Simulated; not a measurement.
The numbers below are computed, except where a source is named.
Species: Hf. Configuration: [Xe] 4f14 5d2 6s2 (the NIST ground configuration). Level of theory: scalar-relativistic Kohn-Sham, PBEsol, spin-polarised, spherical densities, point nucleus; open shells are filled with parallel spins first (spin-orbit coupling, left out, can overturn this in heavy ions) (a radial shooting solver on a logarithmic mesh with Libxc functionals).

Unscreened Slater integrals over Kohn-Sham orbitals (hartree). They are taken over the spin-up orbitals. Empty in this configuration: 6p.

\begin{tabular}{lr}
integral & value \\ \hline
F0(5d,5d) & 0.37386 \\
F2(5d,5d) & 0.18186 \\
F4(5d,5d) & 0.11609 \\
F0(5d,6s) & 0.30023 \\
G2(5d,6s) & 0.10314 \\
F0(5d,4f) & 0.50525 \\
F2(5d,4f) & 0.10175 \\
F4(5d,4f) & 0.046484 \\
G1(5d,4f) & 0.044204 \\
G3(5d,4f) & 0.035177 \\
G5(5d,4f) & 0.026603 \\
F0(5d,5p) & 0.46520 \\
F2(5d,5p) & 0.20121 \\
G1(5d,5p) & 0.22511 \\
G3(5d,5p) & 0.13659 \\
F0(5d,6p) & 0.22629 \\
F2(5d,6p) & 0.078288 \\
G1(5d,6p) & 0.058898 \\
G3(5d,6p) & 0.040205 \\
F0(6s,6s) & 0.26676 \\
F0(6s,4f) & 0.35097 \\
G3(6s,4f) & 0.010190 \\
F0(6s,5p) & 0.33492 \\
G1(6s,5p) & 0.024572 \\
F0(6s,6p) & 0.21316 \\
G1(6s,6p) & 0.12009 \\
F0(4f,4f) & 1.3735 \\
F2(4f,4f) & 0.64953 \\
F4(4f,4f) & 0.40693 \\
F6(4f,4f) & 0.29260 \\
F0(4f,5p) & 0.81516 \\
F2(4f,5p) & 0.26472 \\
G2(4f,5p) & 0.12931 \\
G4(4f,5p) & 0.10079 \\
F0(4f,6p) & 0.24725 \\
F2(4f,6p) & 0.019991 \\
G2(4f,6p) & 0.0048799 \\
G4(4f,6p) & 0.0043412 \\
F0(5p,5p) & 0.66958 \\
F2(5p,5p) & 0.35908 \\
F0(5p,6p) & 0.24018 \\
F2(5p,6p) & 0.042499 \\
G0(5p,6p) & 0.0074684 \\
G2(5p,6p) & 0.0097556 \\
F0(6p,6p) & 0.18415 \\
F2(6p,6p) & 0.096536 \\
\end{tabular}

Derived for the open shells (J is the average intra-shell exchange parameter used in DFT+U). 5d: Racah B = F2/49 - 5 F4/441 = 0.002395 hartree, C = 35 F4/441 = 0.009213 hartree, C/B = 3.85, F4/F2 = 0.638, J = (F2 + F4)/14 = 0.02128 hartree.

Timing: the calculation behind this took 0.5 s of wall time on one thread (processor not recorded).
